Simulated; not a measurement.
Reactions of CH$_{4}$BrClOSi (`C[Si](O)(Cl)Br`).

Program: an electronic-structure code. Geometries: PBE0-D4/def2-TZVP. ΔE: electronic, gas phase. CBS: MP2 limit from def2 TZ/QZ plus the TZ coupled-cluster correction, frozen cores. This one scheme is used for every species. No spin–orbit coupling; open shells (•) take unrestricted orbitals. def2 core potentials past Kr. For Br, In outer-core shells are correlated without core-valence functions, which leaves a few kJ/mol of doubt a bond. Scalar relativity is left out up to krypton. Each species was taken in one conformer, which may not be the lowest.

Task: Order these by ΔE at CCSD(T)/CBS, lowest first. (Estimate.)
A. `C[Si](O)(Cl)Br` + silanol → `C[Si](O)(Br)O[SiH3]` + HCl
B. `C[Si](O)(Cl)Br` → `CCl` + `O[Si]Br`
C. `C[Si](O)(Cl)Br` + NH₃ → `C[Si](N)(O)Cl` + HBr
D. `C[Si](O)(Cl)Br` + `[Cl][InH][Cl]` → `O[SiH](Cl)Br` + `[CH3][In]([Cl])[Cl]`
E. `C[Si](O)(Cl)Br` + H₂O → `C[Si](O)(O)Br` + HCl
F. `C[Si](O)(Cl)Br` + `C=C[Si@@H](O)[Si@@H](O)F` → `C[Si](F)(Cl)Br` + `C=C[SiH](O)[SiH](O)O`
G. `C[Si](O)(Cl)Br` → `[CH3]`• + `O[Si](Cl)Br`•
H. `C[Si](O)(Cl)Br` + H₂ → `C[SiH](Cl)Br` + H₂O

Result: A (-0.31 eV), E (-0.06 eV), F (+0.09 eV), D (+0.21 eV), C (+0.37 eV), H (+0.93 eV), B (+3.32 eV), G (+4.35 eV).

Largest T1 diagnostic: 0.013, for `[Cl][InH][Cl]`.

Wall-clock times of runs on species here: PBE0-D4/def2-TZVP vibrational analysis (18 runs), 0.15 s to 5.1 min each. They ran on 2 to 4 threads of various AMD EPYC, Arm Neoverse and Intel Xeon processors (where recorded), plus one NVIDIA H100 GPU for one of the runs. Some shared hosts and GPUs; development build.
